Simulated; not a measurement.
Problem. The mean radii <r> (bohr) of the occupied orbitals of an atom or ion are listed with their occupations. All-electron calculation, scalar-relativistic Kohn-Sham, PBE, spin-polarised, spherical densities, finite nucleus; Fermi nuclear charge, rms radius of each element as measured or else 0.836 A^(1/3) + 0.57 fm. Program: a radial shooting solver on a logarithmic mesh with Libxc functionals.

orbital  occ.      <r>
1s up       1  0.01554
1s down     1  0.01554
2s up       1  0.06539
2s down     1  0.06539
2p up       3  0.05967
2p down     3  0.05967
3s up       1   0.1687
3s down     1   0.1687
3p up       3   0.1710
3p down     3   0.1710
3d up       5   0.1550
3d down     5   0.1550
4s up       1   0.3695
4s down     1   0.3696
4p up       3   0.3944
4p down     3   0.3943
4d up       5   0.4125
4d down     5   0.4121
4f up       7   0.4230
4f down     7   0.4216
5s up       1   0.7786
5s down     1   0.7757
5p up       3   0.8584
5p down     2   0.8567
5d up       3   0.9773

Name the element and its charge. Open shells, if any, are filled with parallel spins first.

Solution. Z = 84, polonium, charge +14: Po14+ in [Kr] 4d10 4f14 5s2 5p5 5d3. The 1s radius gives Z: for a bare nucleus <r> = (2 gamma + 1)/(2Z) with gamma = sqrt(1 - (Z/c)^2), 0.01536 bohr for Z = 84, and screening makes it slightly larger (0.01554 here). The occupations add up to 70, and the charge is Z minus that.

Time and hardware: the run behind this took 0.2 s on one thread (processor not recorded).
